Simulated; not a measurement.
Ideal-gas functions of `C[O][In][OH]` radical at 500 K and 1 bar, from a frequency run at PBE0-D4/def2-TZVP.

Molar mass 162.86 g/mol, point group Cs (symmetry number 1), electronic degeneracy 2, moments of inertia 39.887, 223.136, 259.841 u Å². Harmonic wavenumbers (cm⁻¹, unscaled): 59, 90, 101, 209, 249, 454, 555, 785, 1115, 1169, 1173, 1464, 1480, 1494, 2985, 3042, 3056, 3844.

Use S(trans) = R[1.5 ln M + 2.5 ln T − 1.1517]; rotational temperatures θ = 24.2544 K / I; S(rot) = R[ln(√π/σ · √(T³/θAθBθC)) + 1.5]; for each mode x = 1.438777 ν̃/T, S = R[x/(eˣ − 1) − ln(1 − e⁻ˣ)] and H = RT x/(eˣ − 1); 1 cm⁻¹ = 0.0119627 kJ/mol; R = 8.31446 J/(mol·K).

**Question.** By hand: the entropy, in J/(mol·K).

**Answer.** Translation 183.1. Rotation: θ = 0.6081, 0.1087, 0.0933 K, giving 115.9. Vibration, mode by mode: 23.07, 19.57, 18.62, 12.67, 11.26, 6.66, 5.25, 3.11, 1.47, 1.30, 1.28, 0.65, 0.63, 0.61, 0.01, 0.01, 0.01, 0.00, in all 106.2. Electronic 5.8. Sum 411.0 J/(mol·K).

**Question.** By hand: H − E and G − E in kJ/mol, counted from the electronic energy.

**Answer.** Zero-point energy ½ × 23324 × 0.0119627 = 139.5; thermal vibration 24.1; translation, rotation and pV give 4 RT = 16.6. H − E = 180.2 kJ/mol, and G − E = 180.2 − 500 × 411.0/1000 = -25.3 kJ/mol.

Vibration gives 26 % of the entropy, 61.3 J/(mol·K) of it from the modes under 150 cm⁻¹: soft modes count most, and the harmonic formula is weakest for them. The sum counts one conformer and one mirror image; others add a mixing term.

Wall-clock times of runs on this molecule (8 atoms): PBE0-D4/def2-TZVP relaxation, 90 s; PBE0-D4/def2-TZVP vibrational analysis, 1.9 min. They ran on 4 threads of Arm Neoverse V1. The hosts were shared, so the times are rough. The program was a development build.
